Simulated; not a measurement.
Values are calculated unless marked as measured or tabulated.
The bohrium anion Bh- inside a hard spherical wall (all orbitals vanish at R), configuration held at [Rn] 5f14 6d6 7s2 and not refilled when levels cross. Level of theory: scalar-relativistic Kohn-Sham, LDA (Slater exchange, VWN5 correlation), spin-polarised, spherical densities, finite nucleus; open shells are filled with parallel spins first (spin-orbit coupling, left out, can overturn this in heavy ions); Fermi nuclear charge, rms radius 5.97 fm (estimated from 0.836 A^(1/3) + 0.57 fm) (a radial shooting solver on a logarithmic mesh with Libxc functionals). Eigenvalues in eV for spin up, with the zero of energy where the potential of the charges vanishes at infinity; a dash marks a level that is unbound or too diffuse for the functional's potential to be trusted. A positive occupied level is held by the wall or, in an anion where self-interaction has pushed it up, behind a barrier. The pressure on the wall is -dE/dV.

R (bohr)  E (hartree)  kinetic (hartree)    e(6p)    e(5f)   e(7s)   e(6d)  e(7p, empty)  e(7d, empty)  pressure (GPa)
20        -41460.3863          52854.767  -38.421  -30.162  -2.821   0.306             -             -         0.00647
15        -41460.3825          52854.726  -37.433  -29.204  -1.991   1.217         2.666         3.786         0.00508
12        -41460.3807          52854.721  -37.135  -28.913  -1.761   1.481         3.139         5.192          0.0143
10        -41460.3776          52854.731  -36.862  -28.641  -1.560   1.719         3.620         6.750          0.0650
6         -41460.2791          52855.235  -34.033  -25.723   0.651   4.181         7.805        17.095            6.58
5         -41460.0902          52856.100  -31.167  -22.673   3.301   6.774        12.281        25.961            30.1
4         -41459.4353          52858.794  -25.312  -16.220  10.245  12.633        23.567        45.309             175
3.5       -41458.5460          52862.302  -20.220  -10.419  18.095  18.412        35.924        64.223             488
1.5       -41362.3296          53210.785   165.58   145.41  446.70  263.94        565.14        682.12          303000

Run times: 9 timed runs behind this took 0.35 to 0.64 s of wall time each (median 0.39 s), on one thread (processor not recorded).
